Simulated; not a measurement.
Species: Md26+. Configuration: [Xe] 4f14 5d7.

Calculated with a radial shooting solver on a logarithmic mesh with Libxc functionals: scalar-relativistic Kohn-Sham, r2SCAN, spin-polarised, spherical densities, finite nucleus; open shells are filled with parallel spins first (spin-orbit coupling, left out, can overturn this in heavy ions); meta-GGA in the generalised Kohn-Sham scheme; Fermi nuclear charge, rms radius 5.89 fm (estimated from 0.836 A^(1/3) + 0.57 fm).

Energy parts (eV):
| part | energy |
|---|---|
| total | -962055.03 |
| kinetic | 1183741.75 |
| electron-nucleus | -2430741.01 |
| Hartree | 299442.59 |
| exchange-correlation | -14498.36 |

Orbitals (lengths in bohr, moments of r in powers of bohr):
| orbital | occ. | eigenvalue (eV) | <1/r> | <r^4> |
|---|---|---|---|---|
| 1s up | 1 | -147056.0 | 146.7 | 1.171e-07 |
| 1s down | 1 | -147056.0 | 146.7 | 1.171e-07 |
| 2s up | 1 | -29131.93 | 34.68 | 0.00001525 |
| 2s down | 1 | -29130.39 | 34.68 | 0.00001525 |
| 2p up | 3 | -23440.25 | 27.27 | 0.00001548 |
| 2p down | 3 | -23438.90 | 27.27 | 0.00001548 |
| 3s up | 1 | -8092.765 | 12.66 | 0.0005344 |
| 3s down | 1 | -8092.426 | 12.66 | 0.0005343 |
| 3p up | 3 | -6540.895 | 10.62 | 0.0006917 |
| 3p down | 3 | -6540.463 | 10.62 | 0.0006914 |
| 3d up | 5 | -5383.312 | 9.717 | 0.0005428 |
| 3d down | 5 | -5382.300 | 9.716 | 0.0005428 |
| 4s up | 1 | -2666.074 | 5.565 | 0.01017 |
| 4s down | 1 | -2664.942 | 5.561 | 0.01017 |
| 4p up | 3 | -2157.312 | 4.773 | 0.01478 |
| 4p down | 3 | -2156.475 | 4.771 | 0.01477 |
| 4d up | 5 | -1712.402 | 4.308 | 0.01791 |
| 4d down | 5 | -1711.275 | 4.307 | 0.01786 |
| 4f up | 7 | -1268.590 | 3.974 | 0.01731 |
| 4f down | 7 | -1267.298 | 3.976 | 0.01721 |
| 5s up | 1 | -1099.889 | 2.656 | 0.1440 |
| 5s down | 1 | -1094.629 | 2.666 | 0.1431 |
| 5p up | 3 | -925.6448 | 2.314 | 0.2177 |
| 5p down | 3 | -919.4977 | 2.319 | 0.2172 |
| 5d up | 5 | -756.7698 | 2.059 | 0.3161 |
| 5d down | 2 | -750.3959 | 2.061 | 0.3171 |
| 6s up | 0 | -583.5368 | 1.506 | 1.269 |
| 6s down | 0 | -579.4601 | 1.497 | 1.291 |
| 6p up | 0 | -509.3372 | 1.334 | 1.894 |
| 6p down | 0 | -506.1596 | 1.323 | 1.933 |

The highest occupied level is 5d down at -750.40 eV. For comparison, the ionisation energy in NIST's Atomic Spectra Database is 760 eV (theoretical). In exact Kohn-Sham theory the highest level is minus the ionisation energy, but local and semilocal functionals leave it too shallow, through self-interaction and a potential that decays too fast; potentials with the right tail come closer. The density falls to 0.001 e/bohr^3 at r = 1.54 bohr. The electron density at the nucleus is 1.495e+07 e/bohr^3 (large components only). Spin moment in Bohr magnetons: 3. Summed over all electrons, <r^2> = 10.01 bohr^2, which gives a Langevin (diamagnetic) susceptibility term of -7.93 x 10^-6 cm^3/mol.

Cost: the calculation behind this took 0.34 s (wall time) on one thread (processor not recorded).
